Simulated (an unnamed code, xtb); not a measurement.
# CH2BGa+: which of two structures lies lower

Structure a: a doublet given by its coordinates. Structure b: a doublet given by its coordinates. Both are isolated ions in the gas phase, relaxed with PBE0-D3(BJ)/def2-SVP.

a (Å):

```yaml
atoms:
  - { symbol: C, position_ang: [-1.7210, -2.1535, 2.7623] }
  - { symbol: B, position_ang: [-1.8356, -0.8465, 3.2316] }
  - { symbol: Ga, position_ang: [-2.7731, -2.5050, 1.1847] }
  - { symbol: H, position_ang: [-1.9988, 0.2846, 3.5520] }
  - { symbol: H, position_ang: [-1.1804, -3.0624, 3.0539] }
```

Close contacts (Å): C1–B2 1.39, C1–Ga3 1.93, C1–H5 1.10, B2–H4 1.19.

b (Å):

```yaml
atoms:
  - { symbol: C, position_ang: [-1.8005, -2.1182, 2.8589] }
  - { symbol: B, position_ang: [-1.7434, -0.8246, 3.4137] }
  - { symbol: Ga, position_ang: [-2.7449, -2.4819, 0.6842] }
  - { symbol: H, position_ang: [-1.7748, 0.3202, 3.7264] }
  - { symbol: H, position_ang: [-1.5045, -3.1267, 3.1668] }
```

Close contacts (Å): C1–B2 1.41, C1–Ga3 2.40, C1–H5 1.10, B2–H4 1.19.

Problem. Estimate which is lower in electronic energy at CCSD(T)/def2-SVP + ΔMP2/def2-TZVPP, and by roughly how much.

Solution. The CCSD(T)/def2-SVP + ΔMP2/def2-TZVPP calculation puts structure a lower, by 17.7 kJ/mol.

Level by level:

```
                             level              geometry  E(b) − E(a) (kJ/mol)  departure from the last row (kJ/mol)  job, with rough time for the two
              PBE0-D3(BJ)/def2-SVP  PBE0-D3(BJ)/def2-SVP                   +16.3                                  −1.4                optimisation, 67 s
                       HF/def2-SVP  PBE0-D3(BJ)/def2-SVP                    −6.4                                 −24.1           part of the CCSD(T) run
                      MP2/def2-SVP  PBE0-D3(BJ)/def2-SVP                   +40.3                                 +22.6           part of the CCSD(T) run
                  CCSD(T)/def2-SVP  PBE0-D3(BJ)/def2-SVP                   +17.0                                  −0.6                      single point
CCSD(T)/def2-SVP + ΔMP2/def2-TZVPP  PBE0-D3(BJ)/def2-SVP                   +17.7                                                      single point, 66 s
```

HF/def2-SVP puts the two in the other order. The largest departure from CCSD(T)/def2-SVP + ΔMP2/def2-TZVPP is that of HF/def2-SVP, 24.1 kJ/mol. Levels run at GFN2-xTB geometries aren't shown. The last row adds to CCSD(T) the change of the MP2 difference between the two basis sets, here +0.6 kJ/mol.

With harmonic frequencies from PBE0-D3(BJ)/def2-SVP (ideal gas, rigid rotor, one conformer each, 400 K, 1 atm): the zero-point term adds −1.8 kJ/mol; ΔH is +16.7 and ΔG +13.6 kJ/mol.

Open shells are spin-unrestricted. The correlated steps freeze 11 core orbitals; the filled d shell of Ga is correlated, in a basis made for valence electrons. Programs: unnamed code; the last row on 1 thread of Intel(R) Xeon(R) Platinum 8259CL CPU @ 2.50GHz (Skylake/Cascade Lake) on a shared host.

Time and hardware: 12 timed runs behind this (inputs of 5 atoms), on one thread of Intel Xeon Platinum 8259CL (Skylake/Cascade Lake). The machines were shared, so the times are rough. The unnamed code was a development build.
